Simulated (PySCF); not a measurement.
# Electron correlation in Ra(73+) (radium, charge +73)

[Ne] 3s2 3p3, high-spin 4S determinant. Calculation: PySCF 2.14, in an even-tempered Gaussian basis (16 s from 25 bohr⁻², ratio 2.5; 10 p from 32 bohr⁻², ratio 2.5; 4 d from 120 bohr⁻², ratio 2.7; 4 f from 180 bohr⁻², ratio 2.7); no relativity, point nucleus. Frozen: 1s2; 13 electrons correlated; the 17 highest virtual orbitals of each spin left out.

```tsv
level	correlation energy (mhartree)
CCSD	-542.12
(T)	-0.54
CCSD(T)	-542.66
```

Diagnostics: T1 = 0.00011, D1 = 0.0003, largest double amplitude 0.019.

A non-relativistic calculation at this Z misses sizeable relativistic shifts. Spin-orbit coupling is strong in this species (close to jj coupling), so the high-spin LS determinant is a model state, not a physical level.

Cost of the coupled-cluster step: roughly 30 core-seconds, for 13 correlated electrons.

At this charge a non-relativistic calculation is a model, useful for the Z dependence of the correlation energy.

Spin-orbit coupling is strong in this species, so the high-spin LS determinant is a model state.
